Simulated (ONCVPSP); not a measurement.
# Pseudopotential generation for protactinium (Pa): ONCV, PBEsol, scalar-relativistic.

ONCVPSP 4.0.1 input, shortened (lines: element, Z, core and valence counts, functional; n l f; lmax; l rc ep ncon nbas qcut; lloc lpopt rc5 dvloc0; l nproj debl; icmod fcfact rcfact), PBEsol, scalar-relativistic:

```
  Pa 91.00   13    5  -116133      upf
    1    0    2.00
    2    0    2.00
    2    1    6.00
    3    0    2.00
    3    1    6.00
    3    2   10.00
    4    0    2.00
    4    1    6.00
    4    2   10.00
    4    3   14.00
    5    0    2.00
    5    1    6.00
    5    2   10.00
    5    3    1.00
    6    0    2.00
    6    1    6.00
    6    2    2.00
    7    0    2.00
    3
    0    2.50    0.00    3    8    5.60
    1    2.80    0.00    4    7    5.60
    2    3.55    0.00    3    7    4.90
    3    1.50    0.00    5    9    9.30
    4    5    1.25   -1.00
    0    2    1.60
    1    2    1.90
    2    1    2.30
    3    1    3.20
    3    5.25    1.05
```

All-electron outer shells of the reference configuration (PBEsol, scalar-relativistic, ld1.x):

```csv
shell,level (eV),outermost node (bohr),outermost maximum (bohr)
5d,-97.18,0.43,0.81
6s,-48.40,0.80,1.37
6p,-24.40,0.90,1.63
5f,-5.16,0.45,1.09
7s,-4.54,1.77,3.45
6d,-3.13,1.09,2.37
```

Q: Estimate the cutoffs (Ha) at which the residual kinetic energy of the hardest occupied pseudo-wave falls to 1 and 0.1 mHa per electron.

A: 42 Ha and 119 Ha.

Q: What does a ghost test show?

A: Ghosts flagged at negative energy: s at -196.9 eV, p at -32.5 eV, d at -9.2 eV; no localised positive-energy state flagged. A true bound ghost makes a file unfit for plane-wave use.

Q: Which valence shell sets the plane-wave cutoff?

A: 5f: 42 Ha for 1 mHa per electron, against 10 Ha for 6s.

4 of 4 tests not solved or not reliable.

Timing: the ONCVPSP run behind this took 6.2 s of wall time on one thread (processor not recorded).
